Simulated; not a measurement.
Calculated with an electronic-structure code (gas phase, PBE0-D4/def2-TZVP geometries, no zero-point term in ΔE). CCSD(T)/CBS adds triple-zeta CCSD(T) − MP2 to the extrapolated MP2 energy (def2 sets, frozen cores). This one scheme is used for every species. DFT in def2-TZVPP. Each species was taken in one conformer, which may not be the lowest.

Consider the formal hydrolysis of the Al–C bond: `[CH3][Al]([NH2])[CH]=O` + H₂O → `[CH3][Al]([NH2])[OH]` + `C=O`.

`[CH3][Al]([NH2])[CH]=O`:

Cartesian coordinates in Å:
```
C 1.369 1.084 0.346
Al -0.086 -0.162 0.027
N -0.177 -1.759 0.782
C -1.605 0.317 -1.217
O -1.587 1.394 -1.776
H 2.145 0.666 0.992
H 1.837 1.384 -0.596
H 0.999 2.001 0.814
H -0.920 -2.425 0.637
H 0.502 -2.142 1.421
H -2.477 -0.358 -1.429
```

H₂O:

Z-matrix (Å, degrees):
```
O
H 1 0.960
H 1 0.960 2 105.1
```

`[CH3][Al]([NH2])[OH]`:

```xyz
10

C     1.061    0.207   -1.253
Al   -0.316   -0.214    0.048
N    -0.343    0.537    1.652
O    -1.514   -1.339   -0.388
H     0.618    0.539   -2.197
H     1.664   -0.676   -1.483
H     1.738    0.991   -0.905
H     0.337    1.210    1.968
H    -1.018    0.366    2.379
H    -2.228   -1.620    0.180
```

`C=O`:

Cartesian coordinates in Å:
```
C -0.001 0.004 0.002
O 0.366 -1.008 -0.517
H -0.571 0.004 0.953
H 0.206 1.000 -0.439
```

(1) Is it downhill or uphill in electronic energy at CCSD(T)/CBS, and by how much? (Estimate.)

(2) What do these levels give: PBE-D4, PBE0-D4, ωB97M-V, B2PLYP, PBE, r2SCAN, HF/def2-TZVPP, MP2/def2-TZVPP, CCSD/def2-TZVPP, CCSD(T)/def2-TZVPP, HF/def2-QZVPP, MP2/CBS(def2)? (An estimate is asked.)

Largest T1 diagnostic among the species: 0.015.

## Answers

(1) Computed: Downhill: ΔE = -150.0 kJ/mol.

(2) The calculation gave: PBE-D4 -138.5, PBE0-D4 -144.7, ωB97M-V -150.4, B2PLYP -156.3, PBE -140.1, r2SCAN -153.6, HF/def2-TZVPP -167.0, MP2/def2-TZVPP -158.1, CCSD/def2-TZVPP -155.5, CCSD(T)/def2-TZVPP -152.7, HF/def2-QZVPP -167.4, MP2/CBS(def2) -155.4 kJ/mol.

In def2-TZVPP, CCSD(T) changes the Hartree–Fock value by +14.3 kJ/mol (the triples alone add +2.8 kJ/mol) and MP2 changes it by +8.9 kJ/mol. From PBE to PBE0 (25 % exact exchange), in def2-TZVPP and without D4, ΔE moves by −6.1 kJ/mol.

Wall times of runs on species here (3 to 11 atoms): B97M-V/def2-TZVPP single point (3 runs), 0.55 to 7 s each on 2 threads; PBE0-D4/def2-TZVPP single point (4 runs), 0.2 to 2.8 s each on 2 to 4 threads; PBE0-D4/def2-TZVP vibrational analysis (3 runs), 0.8 s to 2.2 min each on 2 threads; wB97M-V/def2-TZVPP single point (4 runs), 0.55 to 11 s each on 2 to 4 threads; PBE0-D4/def2-TZVP relaxation (4 runs), 0.8 s to 1.7 min each on 2 to 4 threads; CCSD(T)/def2-TZVPP single point (4 runs), 0.3 s to 2.2 min each on 2 to 4 threads. The processor was Arm Neoverse V1 (where recorded). Some hosts were shared, and the program was a development build.
